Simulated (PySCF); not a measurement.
Job file and geometry (Å, from GFN2-xTB) of an NMR shielding run on `C=C[B-](C)([PH3+])C=C`, C5H12BP, GIAO PBE0/pcSseg-1 NMR shielding, non-relativistic, gas phase (PySCF); density fitting, a coarse starting grid and PySCF grid level 2 are the driver's defaults:

```
$ OMP_NUM_THREADS=1 python probes_run.py task.json out

{"job": {"kind": "nmr", "xc": "PBE0", "basis": "pcSseg-1"}, "charge": 0, "multiplicity": 1}
C     -1.911968     1.355190    -0.655782
C     -1.585176     0.184042    -0.125035
B     -0.117415    -0.219009     0.410093
C     -0.134949    -1.434632     1.492523
P      0.550441    -1.002844    -1.297977
C      0.823141     1.006454     0.794277
C      1.937651     1.363988     0.176288
H     -2.913793     1.598340    -0.980695
H     -1.181251     2.141824    -0.767895
H     -2.377974    -0.554278    -0.029274
H      0.867356    -1.775718     1.749910
H     -0.608608    -1.119591     2.419650
H     -0.693196    -2.299437     1.130507
H      1.735807    -1.676503    -1.577670
H      0.524574    -0.190459    -2.413128
H     -0.300874    -1.981186    -1.775657
H      0.521076     1.601735     1.650092
H      2.305400     0.810214    -0.685203
H      2.549952     2.201121     0.477515
```

Q: Write the output of this run.

A: 
```
coarse grid: 15584 points
cycle   1  E = -563.2991324203  dE =  6.315e-01  |g| = 5.788e-01  |ddm| = 3.808e+00
cycle   2  E = -563.2304734659  dE =  6.866e-02  |g| = 7.570e-01  |ddm| = 1.858e+00
cycle   3  E = -563.3967885977  dE = -1.663e-01  |g| = 1.302e-01  |ddm| = 1.198e+00
cycle   4  E = -563.4008473830  dE = -4.059e-03  |g| = 3.997e-02  |ddm| = 1.399e-01
cycle   5  E = -563.4012510622  dE = -4.037e-04  |g| = 6.236e-03  |ddm| = 3.444e-02
cycle   6  E = -563.4012594778  dE = -8.416e-06  |g| = 2.844e-03  |ddm| = 8.309e-03
final grid: 143640 points
cycle   7  E = -563.4417315830  dE = -3.793e-05  |g| = 9.855e-03  |ddm| = 3.905e-02
cycle   8  E = -563.4417120826  dE =  1.950e-05  |g| = 1.301e-02  |ddm| = 2.302e-02
cycle   9  E = -563.4417572525  dE = -4.517e-05  |g| = 1.860e-03  |ddm| = 1.387e-02
cycle  10  E = -563.4417581338  dE = -8.813e-07  |g| = 1.806e-04  |ddm| = 1.524e-03
cycle  11  E = -563.4417581404  dE = -6.621e-09  |g| = 8.904e-05  |ddm| = 3.090e-04
cycle  12  E = -563.4417581420  dE = -1.653e-09  |g| = 4.010e-05  |ddm| = 1.077e-04
cycle  13  E = -563.4417581425  dE = -4.229e-10  |g| = 7.639e-06  |ddm| = 5.007e-05
converged SCF energy = -563.4417581425

GIAO shielding tensors (ppm)
atom      isotropic    diamagn.    paramagn.     s11        s22        s33       span
  0 C       49.831     254.279    -204.448    -71.819     57.825    163.488    235.308
  1 C       29.536     259.902    -230.366    -98.439     25.400    161.647    260.086
  2 B      115.284     181.613     -66.330     99.814    120.070    125.968     26.154
  3 C      179.567     247.834     -68.267    168.325    183.059    187.317     18.992
  4 P      495.119     968.824    -473.705    446.603    488.861    549.892    103.289
  5 C       24.973     256.861    -231.888   -105.539      9.182    171.275    276.814
  6 C       60.836     255.921    -195.085    -49.437     85.619    146.326    195.762
  7 H       25.699      29.314      -3.614     22.620     25.037     29.441      6.820
  8 H       25.876      32.765      -6.889     21.966     24.808     30.853      8.887
  9 H       25.159      33.106      -7.946     21.178     25.640     28.660      7.482
 10 H       31.649      30.554       1.095     27.655     29.709     37.583      9.928
 11 H       31.137      30.380       0.758     27.367     28.093     37.951     10.584
 12 H       31.685      31.190       0.495     27.620     29.846     37.590      9.970
 13 H       27.893      30.200      -2.308     23.307     23.967     36.404     13.097
 14 H       28.664      31.414      -2.751     25.260     25.444     35.287     10.027
 15 H       28.651      30.841      -2.190     25.160     25.893     34.900      9.740
 16 H       24.865      31.907      -7.042     21.632     25.833     27.130      5.497
 17 H       26.762      33.872      -7.111     23.857     25.123     31.305      7.448
 18 H       26.178      29.689      -3.511     23.311     24.923     30.301      6.990
```

Size and cost of the density-fitted run: 186 basis functions, 71 s wall time on 1 thread of an Arm Neoverse N1, shared host; peak memory 0.85 GiB.
